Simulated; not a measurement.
All-electron atom: Db+ in [Rn] 5f14 6d1 7s1 7p2 (not the ground configuration). Method: Dirac Kohn-Sham, PBE, spin-unpolarised, spherical densities, finite nucleus; open shells fill j = l - 1/2 first; Fermi nuclear charge, rms radius 5.96 fm (estimated from 0.836 A^(1/3) + 0.57 fm); computed with a radial shooting solver on a logarithmic mesh with Libxc functionals.

Spin-orbit splittings of the eigenvalues, e(l+1/2) - e(l-1/2), with zeta = 2 splitting/(2l+1) and mean radii in bohr:

shell  occ.  splitting (eV)  zeta (eV)  <r> j=l-1/2  <r> j=l+1/2
2p        6            7571       5048      0.03592      0.04810
3p        6            1803       1202       0.1111       0.1328
3d       10           331.9      132.8       0.1136       0.1197
4p        6           500.1      333.4       0.2531       0.2937
4d       10           85.91      34.36       0.2861       0.2974
4f       14           24.53      7.009       0.2781       0.2834
5p        6           135.1      90.07       0.5285       0.6120
5d       10           19.68      7.873       0.6599       0.6873
5f       14           3.342     0.9547       0.8854       0.9110
6p        6           23.01      15.34        1.215        1.470
6d        1           1.502     0.6009        2.106        2.247
7p        2           2.370      1.580        3.395        4.071

Time and hardware: the run behind this took 0.25 s of wall time on one thread (processor not recorded).
